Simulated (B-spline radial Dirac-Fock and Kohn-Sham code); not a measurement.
Db⁹⁷⁺: scattering cross sections and density moments

System: Db⁹⁷⁺, 1s2 2s2 2p4 (predicted ground configuration).

Calculated with a B-spline atomic structure program, using relativistic Hartree-Fock (Dirac-Fock) wave functions, averaged over the configuration.

* Sum of ⟨r⟩: 0.2826 bohr
* Sum of ⟨r²⟩: 0.01439 bohr²
* Sum of ⟨1/r⟩: 533.45 per bohr
* Langevin diamagnetic susceptibility: -0.0114 × 10⁻⁶ cm³/mol
* Lamb shielding (α²/3)Σ⟨1/r⟩: 9469 ppm

Coherent scattering is the Thomson cross section weighted by f₀², without anomalous dispersion; incoherent scattering is Klein-Nishina weighted by S. The Lamb formula is the non-relativistic shielding expression. Electron correlation is left out. A dash stands where the photon energy is too low for the impulse approximation behind that column.

```
hν (keV)  coherent (b)  incoherent (b)  incoherent per electron (b)
       1         42.57               –                            –
       2         42.56               –                            –
       5         42.48               –                            –
  8.0478         42.34               –                            –
 17.4793         41.48               –                            –
      20         41.15               –                            –
     100         22.34               –                            –
     500         2.511           1.836                        0.229
```
